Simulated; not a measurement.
**One elementary step**

Start structure (Si2H6Cl3OF, singlet), relaxed at PBE0-D4/def2-TZVP:

| atom | x (Å) | y (Å) | z (Å) |
| --- | --- | --- | --- |
| Si1 | -1.5440 | 0.1974 | -1.0465 |
| Si2 | -0.9997 | -1.3184 | 0.6556 |
| Cl3 | 0.1019 | 0.7750 | -2.1467 |
| Cl4 | -2.5299 | 1.8619 | -0.4358 |
| F5 | -2.4897 | -0.5290 | -2.0996 |
| H6 | 1.5623 | 1.2507 | 1.0799 |
| Cl7 | 0.5170 | 1.6158 | 1.7953 |
| H8 | 3.1321 | -0.1530 | 0.1602 |
| O9 | 2.7312 | 0.6973 | -0.0389 |
| H10 | 0.4741 | -1.4439 | 0.7557 |
| H11 | -1.5669 | -2.6251 | 0.2263 |
| H12 | -1.6044 | -0.8992 | 1.9390 |
| H13 | 2.2162 | 0.5705 | -0.8448 |

The step: Si₂H₃Cl₂F ([F][Si]([SiH3])([Cl])[Cl]) + HCl + H₂O → SiCl₃F ([F][Si]([Cl])([Cl])[Cl]) + SiH₄ + H₂O; bonds formed: Si1–Cl7, Si2–H8, H6–O9; bonds broken: Si1–Si2, H6–Cl7, H8–O9. Basis: def2-TZVPP and def2-QZVPP; cores frozen in the correlated methods. Extrapolation: Hartree–Fock as exp(−7.88 √X), correlation as X^−2.97. Energies below are by CCSD(T) at an estimated basis limit (MP2 extrapolated from triple and quadruple zeta, plus CCSD(T) − MP2 in triple zeta).

Problem. What are the electronic barrier and the energy of the step, from the start structure to the end structure? (To be estimated.)

Solution. By the calculation: Barrier 45.08 kcal/mol; step energy -17.59 kcal/mol (downhill); reverse barrier, their difference, 62.67 kcal/mol. Barrier and step energy count from the start structure, the reverse barrier from the end structure.

The saddle point: One imaginary mode of 923i cm⁻¹.
```csv
pair,start (Å),saddle (Å),end (Å)
Si1–Cl7,3.79,2.26,2.02
Si2–H8,4.32,1.89,1.48
H6–O9,1.71,0.99,0.96
Si1–Si2,2.34,2.51,4.45
H6–Cl7,1.32,2.11,2.90
H8–O9,0.96,1.23,2.97
```

Zero-point energy (harmonic, PBE0-D4): ZPE is 40.88 kcal/mol at the start and 40.57 kcal/mol at the saddle, so the barrier goes from 45.08 to 44.78 kcal/mol.

No T1 diagnostic of these runs exceeds 0.012.

Labels in which every atom is bracketed show which atoms are joined, not bond orders.

For scale, one of the runs: CCSD(T)/def2-TZVPP, 356 basis functions, launched by `dft run in.yaml --threads 4 --pin off --events-out ev --progress --plain --max-ram 46080MiB --backend cuda --devices 0, --max-vram 37GiB`. Hardware: 4 CPU threads of an AMD EPYC 7R13 and a share of one NVIDIA H100, shared host. Wall time 7 s; peak host memory 0.9 GiB.
